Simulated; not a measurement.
One change: `FBC[CH2][GaH2]` becomes `[SiH3]C[CH2][GaH2]`.

PBE0-D4/def2-TZVP geometries, multiplicity 1. Each molecule was computed in one conformer, which needn't be the lowest.

Scalar relativity is left out up to krypton.

```tsv
property	`FBC[CH2][GaH2]`
HOMO energy (PBE/def2-TZVPP) / eV	-6.37
LUMO energy (PBE/def2-TZVPP) / eV	-1.97
HOMO energy (ωB97M-V/def2-TZVPP) / eV	-9.77
LUMO energy (PBE0/def2-TZVPP) / eV	-1.05
HOMO energy (B3LYP/def2-TZVPP) / eV	-7.38
HOMO–LUMO gap (ωB97M-V/def2-TZVPP) / eV	10.44
```

Q: Give the same properties after the change, and the shifts. (An estimate is asked.)

A: Computed: 
| property | `[SiH3]C[CH2][GaH2]` | shift |
| --- | --- | --- |
| HOMO energy (PBE/def2-TZVPP) / eV | -6.24 | 0.13 |
| LUMO energy (PBE/def2-TZVPP) / eV | -1.81 | 0.16 |
| HOMO energy (ωB97M-V/def2-TZVPP) / eV | -9.60 | 0.17 |
| LUMO energy (PBE0/def2-TZVPP) / eV | -0.99 | 0.06 |
| HOMO energy (B3LYP/def2-TZVPP) / eV | -7.21 | 0.17 |
| HOMO–LUMO gap (ωB97M-V/def2-TZVPP) / eV | 10.33 | -0.11 |

With PBE0 the HOMO rises by 0.17 eV and the LUMO rises by 0.06 eV, so the gap narrows by about 0.11 eV. PBE moves the HOMO by 0.13 eV and ωB97M-V by 0.17 eV. The zero-point energy changes by 26.2 kJ/mol with +3 modes.

Positive LUMOs are unbound, so they and the gaps depend on the basis.

B3LYP here is the variant with VWN-RPA as its local correlation; programs differ in this.

Wall times of runs on species here (12 to 13 atoms): PBE0-D4/def2-TZVPP single point (2 runs), 1.6 to 4.8 s each; B97M-V/def2-TZVPP single point (2 runs), 3.9 to 14 s each; PBE0-D4/def2-TZVP relaxation (2 runs), 45 to 65 s each; PBE0-D4/def2-TZVP vibrational analysis (2 runs), 1.7 to 3.8 min each. They ran on 4 threads of AMD EPYC 9R45 or Arm Neoverse V1. The hosts were shared, and the program was a development build.
